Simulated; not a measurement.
Starting geometry of a relaxation: GeH3O4 (intended: SMILES [O][Ge]([OH])([OH])[OH]), flat 2D drawing taken as the geometry.

```xyz
8

O     -0.7593     2.0632     0.0000
Ge    -0.2439     0.4280     0.0000
O      0.2716    -1.2073     0.0000
O     -1.8791    -0.0875     0.0000
O      1.3913     0.9434     0.0000
H      1.2085    -1.4150     0.0000
H     -2.0862    -1.0213     0.0000
H      2.0971     0.2966     0.0000
```
Charge 0, spin multiplicity 2.

Question: What does the optimisation end at, by PBE0/def2-TZVP, unrestricted?

Answer: After 7 energy evaluations the energy has fallen by 44.8 kJ/mol and the intended bonds are there. The end point (Cs): first-order saddle, 185i cm⁻¹. The lowest imaginary mode moves mainly H8, H6. The symmetry of the start probably held the run here.
Pushed off the saddle, the structure relaxes by a further 153.5 kJ/mol and now the bonds are those of the previous point (now against before: sorted bond angles differing by up to 60°). The end point (C1): minimum.

Final geometry:
```xyz
8

O     -0.4023     1.3758     1.4253
Ge    -0.0238     0.2186     0.1178
O      0.2384    -1.3060     0.9509
O     -1.2733    -0.0611    -1.0763
O      1.3390     0.9056    -0.7345
H      0.7926    -1.2178     1.7313
H     -1.9242    -0.7086    -0.7927
H      1.2537     0.7935    -1.6858
```

At the end point <S²> = 0.75. Bonds are judged by distance (1.2 times the sum of covalent radii, 1.32 for bridging hydrogen, 1.5 where pieces are held stiffly; atoms across a flat four-ring of two O, N, S or halogen bridges, and doubly bridged s-block atoms, are not joined).
